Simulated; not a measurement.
Values are calculated unless marked as measured or tabulated.
Rg, 111 electrons, occupied as [Rn] 5f14 6d10 7s1 (a chosen configuration; the ground configuration is not known).

Level of theory: Dirac Kohn-Sham, exchange-only PBE, spin-unpolarised, spherical densities, point nucleus (a radial shooting solver on a logarithmic mesh with Libxc functionals).

Energy parts (hartree):
| part | energy |
|---|---|
| total | -46339.2868 |
| kinetic | 67042.6144 |
| electron-nucleus | -129251.3887 |
| Hartree | 16555.4186 |
| exchange | -685.9311 |

Orbitals (lengths in bohr, moments of r in powers of bohr; <r^-3> diverges for s and p1/2; r(90%) holds 90 % of the orbital's charge):
orbital,occ.,eigenvalue (hartree),<r^-3>,<1/r>,r(90%)
1s1/2,2,-6914.850,-,187.5,0.0189
2s1/2,2,-1398.787,-,49.94,0.0658
2p1/2,2,-1353.940,-,49.51,0.0558
2p3/2,4,-973.3447,71530,28.44,0.0735
3s1/2,2,-373.1586,-,17.40,0.161
3p1/2,2,-353.3987,-,17.19,0.154
3p3/2,4,-261.5266,19350,11.57,0.186
3d3/2,4,-233.8689,3505,11.47,0.165
3d5/2,6,-218.0956,2350,10.64,0.173
4s1/2,2,-105.6930,-,7.361,0.333
4p1/2,2,-96.45985,-,7.208,0.332
4p3/2,4,-70.39430,5647,5.301,0.392
4d3/2,4,-56.99080,998.7,5.133,0.388
4d5/2,6,-52.76977,645.7,4.835,0.404
4f5/2,6,-35.16672,175.1,4.621,0.387
4f7/2,8,-33.93025,158.8,4.509,0.394
5s1/2,2,-26.91487,-,3.380,0.648
5p1/2,2,-22.90104,-,3.251,0.666
5p3/2,4,-15.50494,1594,2.513,0.786
5d3/2,4,-9.93315,253.4,2.308,0.849
5d5/2,6,-8.88838,160.2,2.185,0.886
6s1/2,2,-4.60532,-,1.483,1.34
6p1/2,2,-3.20992,-,1.359,1.45
5f5/2,6,-2.36341,31.39,1.800,1.09
5f7/2,8,-2.14972,27.90,1.752,1.12
6p3/2,4,-1.73209,293.4,1.036,1.82
7s1/2,1,-0.28473,-,0.4959,3.87
6d3/2,4,-0.26502,25.79,0.7403,2.73
6d5/2,6,-0.16601,14.26,0.6684,3.10

The highest occupied level is 6d5/2 at -4.517 eV. The density falls to 0.001 e/bohr^3 at r = 4.44 bohr. Summed over all electrons, <r^2> = 80.38 bohr^2, which gives a Langevin (diamagnetic) susceptibility term of -63.7 x 10^-6 cm^3/mol.

Run on one thread of a shared host, so times are rough (Arm Neoverse N1): 0.31 s of CPU time, 0.31 s wall, 15 iterations on 2728 mesh points.
